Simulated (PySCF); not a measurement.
Intended: C2H2F2, charge -1, doublet, at a GFN2-xTB geometry (a state made from the parent by changing its charge; the spin is typed, not shown lowest) (in this run its highest filled SCF level lies above zero, so its values depend strongly on the basis, on diffuse functions most of all), PBE/6-31G*, TDA (PySCF).

PySCF was given this input:
```python
from pyscf import gto, scf, dft, tdscf

mol = gto.Mole()
mol.atom = '''
    C     1.386014   -0.190232   -0.244704
    C     0.087406   -0.007333    0.357351
    F    -0.857850   -1.016434   -0.017975
    F    -0.557620    1.206786   -0.045786
    H     2.070851    0.635785   -0.062272
    H     1.827863   -1.163555   -0.039764
'''
mol.basis = '6-31g*'
mol.charge = -1
mol.spin = 1
mol.verbose = 4
mol.build()

mf = dft.UKS(mol)
mf.xc = 'pbe'
mf.kernel()
td = mf.TDA()
td.nstates = 5
td.max_cycle = 1
td.kernel()
td.analyze()
```

Output, abridged:

```
TD-SCF states [0, 1, 2, 3, 4] not converged.
Excitation energies (eV)
[4.50133227 4.65421181 4.9560382  6.69421664 6.81135081]

** Excitation energies and oscillator strengths **
Excited State   1:      4.50133 eV    275.44 nm  f=0.0141
      17a ->   19a     -0.89739
      17a ->   20a     -0.11508
      16b ->   17b     -0.42339
Excited State   2:      4.65421 eV    266.39 nm  f=0.0269
      17a ->   18a      0.99836
Excited State   3:      4.95604 eV    250.17 nm  f=0.1228
      17a ->   19a      0.42273
      17a ->   20a     -0.38329
      16b ->   17b     -0.80801
      16b ->   19b      0.14663
Excited State   4:      6.69422 eV    185.21 nm  f=0.0010
      16b ->   18b     -0.99835
Excited State   5:      6.81135 eV    182.03 nm  f=0.0056
      17a ->   20a      0.23135
      16b ->   19b      0.96856

** Transition electric dipole moments (AU) **
state          X           Y           Z        Dip. S.      Osc.
  1         0.2242     -0.0335     -0.2763      0.1277      0.0141
  2         0.0649      0.4818     -0.0059      0.2363      0.0269
  3         0.7304     -0.1072     -0.6828      1.0113      0.1228
  4         0.0106      0.0789     -0.0010      0.0063      0.0010
  5        -0.1774      0.0234     -0.0403      0.0337      0.0056

** Transition velocity dipole moments (imaginary part, AU) **
state          X           Y           Z        Dip. S.      Osc.
  1        -0.0001     -0.0006     -0.0492      0.0024      0.0098
  2         0.0132      0.0979     -0.0012      0.0098      0.0381
  3         0.0704     -0.0105     -0.0766      0.0109      0.0400
  4         0.0057      0.0422     -0.0006      0.0018      0.0049
  5        -0.0487      0.0062     -0.0293      0.0033      0.0087

** Transition magnetic dipole moments (imaginary part, AU) **
state          X           Y           Z
  1        -0.0151     -0.1128      0.0014
  2         0.2826     -0.0384     -0.0245
  3         0.0092      0.0683     -0.0009
  4        -0.4163      0.0543     -0.1307
  5        -0.0476     -0.3547      0.0045
```

Task: What went wrong, and how is it mended?

Result: td.max_cycle is too small. The run doesn't converge: `TD-SCF states [0, 1, 2, 3, 4] not converged.`. Mend: leave the default.
```diff
 td.nstates = 5
-td.max_cycle = 1
 td.kernel()
```
In the mended run the five excitations converge to 4.19, 4.52, 4.61, 6.39 and 6.67 eV. The ground-state SCF energy, -276.69042 Eh, is the same in both runs.
